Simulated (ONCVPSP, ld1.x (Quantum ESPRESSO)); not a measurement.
# Hardness and transferability of assorted potentials

Generated with ld1.x 7.5 (TM, RRKJ, ultrasoft, PAW), atompaw 4.2 or ONCVPSP 4.0.1. The cutoff is in Ry: for ld1.x and atompaw files where the sum of valence levels is converged to 10 mRy in a Bessel basis, for ONCV files where the hardest occupied wave has 1 mHa per electron of residual kinetic energy. The error is the largest all-electron minus pseudo excitation energy over each file’s own four to seven test configurations (ionisations up to +4, promotions, holes and added fractions of an electron), all of which were solved. The labels leave out finer settings (local radius, basis sizes, second energies), which also bear on the numbers. Spin-polarised tests are not counted. The rows are a selection from randomly drawn settings: files with unsolved tests, undetermined cutoffs or missed reference levels are left out.

A true bound ghost makes a file unfit for plane-wave use even where its test errors are small: the radial tests pick states by their node count and pass the ghost by.

| element | potential | cutoff (Ry) | largest error (meV) | bound ghosts |
| --- | --- | --- | --- | --- |
| Mg | ONCV, PBE, scalar-relativistic, rc 2.05/1.00/2.10 (spd), local smoothed, core correction yes, reference 2p6 3s2, qcut 3.9/12.6/4.5, projectors 1/1/2 | 135 | -30 | s, d |
| Fe | ONCV, PBE, non-relativistic, rc 0.80/1.20/1.40 (spd), local smoothed, core correction no, reference 3s2 3p6 3d5, qcut 8.6/14.4/13.2, projectors 2/2/1 | 455 | +13 | none |
| Cu | ONCV, LDA (Perdew-Wang 92), fully relativistic, rc 0.70/1.20/0.75 (spd), local smoothed, core correction no, reference 3s2 3p6 3d10 4p1, qcut 9.2/13.6/13.9, projectors 2/2/2 | 802 | -10 | none |
| Nb | ONCV, revPBE, scalar-relativistic, rc 1.75/1.80/2.35 (spd), local smoothed, core correction yes, reference 4s2 4p6 4d3, qcut 5.4/8.9/7.5, projectors 2/2/2 | 39 | +7.1 | none |
| Tl | PAW, PBEsol, scalar-relativistic, rc 2.00/2.85/1.40 (spd), local smoothed, core correction yes, reference 5d10 6s1 6p0 | 55 | -35 | none |
| Bi | ONCV, Wu-Cohen, scalar-relativistic, rc 1.40/1.65/1.75 (spd), local smoothed, core correction yes, reference 5s2 5p6 5d10 6s2 6p1.5, qcut 6.6/7.4/7.3, projectors 2/3/3 | 46 | +6.3 | none |

(1) Fill in the row for Rb: ONCV, BLYP, scalar-relativistic, rc 2.10/2.10/1.80 (spd), local smoothed, core correction no, reference 4s2 4p6 5s1, qcut 6.8/6.1/4.7, projectors 2/2/2.

(2) Fill in the row for Ac: ONCV, PBE, scalar-relativistic, rc 2.60/1.90/1.50/2.65 (spdf), local smoothed, core correction no, reference 5d10 6s2 6p6 6d1 7s1.5, qcut 3.8/5.2/9.9/4.2, projectors 2/2/2/1.

(3) Fill in the row for Md: ONCV, PBE, scalar-relativistic, rc 2.05/2.30/2.25/1.40 (spdf), local smoothed, core correction yes, reference 5f13 6s2 6p6 7s1.5, qcut 5.2/7.5/4.2/11.8, projectors 2/2/2/1.

## Answers

(1) cutoff 26 Ry, largest error -5.3 meV, bound ghosts: none.

(2) cutoff 72 Ry, largest error -216 meV, bound ghosts: none.

(3) cutoff 116 Ry, largest error +78 meV, bound ghosts: s.

Timing: 9 timed runs behind this took 2.6 to 19 s of wall time each (median 4.6 s), on one thread (processor not recorded).
